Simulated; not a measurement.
PBE against PBE0 for CH4Cl2Si2, multiplicity 1. Each level is taken at its own relaxed geometries (where no basis is named, def2-TZVP; DFT functionals carry a dispersion term only where D3 is named).

The structure compared is the lowest at PBE0 among those that both levels reach and that pass the checks made (modes over 15 cm⁻¹, clear bonding, no singlet with degenerate open orbitals and, where defined, T1 under 0.022 for singlets or 0.03 for open shells and <S²> within 0.1 of the pure value). Its geometry at PBE0:

```xyz
9

C     -0.4920     0.5697     0.0433
Cl     1.6097     0.3402     2.4488
Cl     2.5516     1.3816    -0.5340
Si     1.2258     0.1494     0.4390
Si    -1.5383    -0.5619    -0.6815
H     -0.8599     1.5658     0.2746
H      1.5443    -1.2413     0.0540
H     -1.0938    -1.9296    -1.0184
H     -2.9472    -0.2739    -1.0258
```
Charge 0, spin multiplicity 1.

```
quantity                                                                                                PBE   PBE0  PBE − PBE0
----------------------------------------------------------------------------------------------------  -----  -----  ----------
[SiH3]C=[Si](Cl)Cl (Cs) above [SiH2]=C[SiH](Cl)Cl (Cs) (kcal/mol)                                       5.8    6.5        -0.7
Cl[C@@H]1[SiH2][Si@@H]1Cl (C1) above [SiH2]=C[SiH](Cl)Cl (Cs) (kcal/mol)                               36.1   37.2        -1.1
formed Cl–Si (bonds: 1 Cl–Si, 2 C–Cl, 2 C–Si, 4 H–Si) (C1) above [SiH2]=C[SiH](Cl)Cl (Cs) (kcal/mol)   80.2   84.1        -3.9
Cl/[SiH]=C\[SiH2]Cl (C1) above [SiH2]=C[SiH](Cl)Cl (Cs) (kcal/mol)                                      2.5    2.7        -0.2
C=[Si](Cl)[SiH2]Cl (C1) above [SiH2]=C[SiH](Cl)Cl (Cs) (kcal/mol)                                       5.8    7.6        -1.8
ClC1(Cl)[SiH2][SiH2]1 (C2v) above [SiH2]=C[SiH](Cl)Cl (Cs) (kcal/mol)                                  72.6   75.6        -2.9
mean Cl–Si bond (Å)                                                                                   2.071  2.055      +0.016
mean C–H bond (Å)                                                                                     1.094  1.087      +0.007
shortest C–Si bond (Å)                                                                                1.718  1.703      +0.015
longest C–Si bond (Å)                                                                                 1.823  1.812      +0.011
mean Si–H bond (Å)                                                                                    1.488  1.478      +0.010
highest mode (cm⁻¹)                                                                                    3102   3186         -85
```

Energy differences are electronic, without zero-point terms. The ab initio and DFT runs are restricted. Only some starts were tried; other isomers or loose complexes may lie lower. Modes are matched by rank, not by symmetry. 

PBE0 is itself an approximate functional, so these are differences between two approximations. Differences are taken before rounding.
Bonds are judged by distance (1.2 times the sum of covalent radii, 1.32 for bridging hydrogen, 1.5 where pieces are held stiffly; atoms across a flat four-ring of two O, N, S or halogen bridges, and doubly bridged s-block atoms, are not joined).
